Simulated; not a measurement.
Pu, configuration [Rn] 5f6 6d2 (not the ground configuration).

All-electron calculation, scalar-relativistic Kohn-Sham, BLYP, spin-unpolarised, spherical densities, point nucleus. Program: a radial shooting solver on a logarithmic mesh with Libxc functionals.

Energy parts (hartree):
| part | energy |
|---|---|
| total | -29572.1590 |
| kinetic | 35166.7012 |
| electron-nucleus | -75222.2379 |
| Hartree | 10975.5238 |
| exchange-correlation | -492.1460 |

Orbitals (lengths in bohr, moments of r in powers of bohr):
orbital,occ.,eigenvalue (hartree),<1/r>,<r^4>
1s,2,-4498.850,128.1,1.737e-07
2s,2,-848.0527,30.17,0.00002355
2p,6,-698.4509,24.83,0.00002199
3s,2,-215.5304,11.09,0.0008299
3p,6,-174.2540,9.598,0.001009
3d,10,-139.7968,8.882,0.0007811
4s,2,-55.53930,4.845,0.01659
4p,6,-42.07934,4.233,0.02335
4d,10,-28.99738,3.824,0.02915
4f,14,-15.27842,3.483,0.03241
5s,2,-12.37371,2.202,0.2909
5p,6,-8.16701,1.891,0.4845
5d,10,-3.86429,1.573,0.9852
5f,6,-0.04174,0.9528,34.28
6s,2,-1.76821,0.9322,7.291
6p,6,-0.79061,0.7232,20.07
6d,2,-0.03624,0.3330,1213

The highest occupied level is 6d at -0.986 eV. Summed over all electrons, <r^2> = 104.7 bohr^2, which gives a Langevin (diamagnetic) susceptibility term of -82.9 x 10^-6 cm^3/mol.

Run time: the run behind this took 0.24 s (wall time) on one thread (processor not recorded).
